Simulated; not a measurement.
(1) Predict a relaxed structure of trans-Pt(CN)2(AsH3)2 (C₂H₆As₂N₂Pt), charge 0, singlet, at r2SCAN-D4/def2-SVP.

## Answers

(1) 
```xyz
13

Pt   -0.0051    0.0077    0.0017
C    -1.0765    1.6711    0.3245
N    -1.7020    2.6429    0.5133
As    1.9886    1.1510    0.6635
H     3.2730    0.7470   -0.0043
H     2.3759    1.0055    2.1104
H     2.0235    2.6466    0.5162
C     1.0670   -1.6565   -0.3210
N     1.6929   -2.6282   -0.5093
As   -1.9890   -1.1505   -0.6636
H    -2.0631   -2.6229   -0.3712
H    -2.2820   -1.1501   -2.1398
H    -3.3033   -0.6635   -0.1203
```
Point group C2 (tolerance 0.1 Å). The metal has 4 neighbours: C 2.00 Å, As 2.39 Å, C 2.01 Å, As 2.39 Å. This is one stationary point.

In the def2 sets Pt takes a core potential; there is no spin–orbit coupling.

Cost: the r2SCAN-D4/def2-SVP relaxation behind this (13 atoms in its input) needed 20 s of wall time on 4 threads of Arm Neoverse V1. The host was shared, and the program was a development build.
